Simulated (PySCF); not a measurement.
`C[SiH2]C/C=C\C`. The geometry is computed with GFN2-xTB (gas phase).

```
atom  x, y, z in Å
C1    -1.8698   -1.0794   -0.5633
C2    -1.8347    0.0999    0.3544
C3    -0.9803    1.1133    0.3216
C4     0.1582    1.3063   -0.6199
Si5    1.8122    0.7395    0.1603
C6     1.7350   -1.1199    0.5276
H7    -2.8354   -1.1330   -1.0676
H8    -1.0872   -1.0357   -1.3141
H9    -1.7479   -2.0001    0.0080
H10   -2.6085    0.0967    1.1125
H11   -1.0773    1.8920    1.0682
H12   -0.0090    0.7660   -1.5510
H13    0.2341    2.3645   -0.8729
H14    2.8951    1.0247   -0.7921
H15    2.0489    1.4898    1.4005
H16    2.6316   -1.4545    1.0406
H17    1.6426   -1.7047   -0.3837
H18    0.8838   -1.3592    1.1591
```

Question: Give the dihedral angles H8–C1–C2–C3, H7–C1–C2–C3, H7–C1–C2–H10, C4–Si5–C6–H16.

Answer: H8–C1–C2–C3 0° (synperiplanar); H7–C1–C2–C3 -121° (anticlinal); H7–C1–C2–H10 58° (synclinal); C4–Si5–C6–H16 -176° (antiperiplanar). Dihedral signs follow IUPAC: positive where, seen along the central bond, the front bond turns clockwise onto the rear one.

Question: How far are the heavy atoms from their best plane (unweighted least squares)?

Answer: 0.425 Å rms; C1 0.52, C2 0.48, C3 0.44, C4 0.59, Si5 0.02, C6 0.21 Å (magnitudes).

Question: How far apart are these pairs, which share no bond: C1···H12, C1···H13, C2···H15, Si5···H11, C6···H14, H10···H12, H13···H16?

Answer: C1···H12 2.801 Å (4 bonds apart); C1···H13 4.048 Å (4 bonds apart); C2···H15 4.255 Å (4 bonds apart); Si5···H11 3.241 Å (3 bonds apart); C6···H14 2.772 Å (2 bonds apart); H10···H12 3.781 Å (4 bonds apart); H13···H16 4.898 Å (4 bonds apart).

Question: Where is the centre of mass (commonest isotopes), and what is the radius of gyration?

Answer: Mass 100.071 u; centre at (0.182, 0.235, 0.045) Å; Rg = √(Σ m r²/M) = 1.979 Å. As Ia + Ib + Ic = 2 Σ m r², the three principal moments sum to 783.9 u·Å².

Question: What are the angles H8–C1–H9, C2–C1–H8, H7–C1–H8, Si5–C4–H12, H17–C6–H18?

Answer: From the scalar product of the two bond vectors; for H8–C1–H9 it is -0.3738 Å² over 1.0854 × 1.0904 Å², cos θ = -0.3158. H8–C1–H9 108.4°; C2–C1–H8 112.1°; H7–C1–H8 108.7°; Si5–C4–H12 109.5°; H17–C6–H18 107.6°.

Question: Write the matrix of distances between heavy atoms (Å, lower triangle).

Answer: 
```
C1    0.000
C2    1.495  0.000
C3    2.526  1.326  0.000
C4    3.132  2.525  1.490  0.000
Si5   4.170  3.708  2.822  1.915  0.000
C6    3.766  3.776  3.522  3.113  1.897  0.000
```

Whether it is a minimum is left open (no frequencies). The numbers are those of one conformer.

Time and hardware: the TDDFT PBE0/def2-SVPD run behind this (18 atoms in its input) needed 62 s (wall time) on one thread of Arm Neoverse N1, with a peak memory of 0.87 GiB. The host was shared with other jobs.
